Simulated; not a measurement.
Values are calculated unless marked as measured or tabulated.
Species: Db4+. Configuration: [Rn] 5f14 6d1. Code: a radial shooting solver on a logarithmic mesh with Libxc functionals. Model: scalar-relativistic Kohn-Sham, revPBE, spin-polarised, spherical densities, finite nucleus; open shells are filled with parallel spins first (spin-orbit coupling, left out, can overturn this in heavy ions); Fermi nuclear charge, rms radius 5.96 fm (estimated from 0.836 A^(1/3) + 0.57 fm).

Unscreened Slater integrals over Kohn-Sham orbitals (cm^-1). They are taken over the spin-up orbitals.

F0(6d,6d): 101380
F2(6d,6d): 54990
F4(6d,6d): 37048
F0(6d,5f): 124960
F2(6d,5f): 38871
F4(6d,5f): 19888
G1(6d,5f): 16834
G3(6d,5f): 13943
G5(6d,5f): 10898
F0(6d,6p): 115790
F2(6d,6p): 57099
G1(6d,6p): 63589
G3(6d,6p): 40174
F0(6d,6s): 121600
G2(6d,6s): 30058
F0(5f,5f): 222910
F2(5f,5f): 111890
F4(5f,5f): 73704
F6(5f,5f): 54389
F0(5f,6p): 165110
F2(5f,6p): 69073
G2(5f,6p): 39093
G4(5f,6p): 29860
F0(5f,6s): 193730
G3(5f,6s): 55776
F0(6p,6p): 142640
F2(6p,6p): 78467
F0(6p,6s): 156540
G1(6p,6s): 94271
F0(6s,6s): 178090

Derived for the open shells (J is the average intra-shell exchange parameter used in DFT+U). 6d: Racah B = F2/49 - 5 F4/441 = 702.2 cm^-1, C = 35 F4/441 = 2940 cm^-1, C/B = 4.19, F4/F2 = 0.674, J = (F2 + F4)/14 = 6574 cm^-1.

Cost: the calculation behind this took 0.34 s of wall time on one thread (processor not recorded).
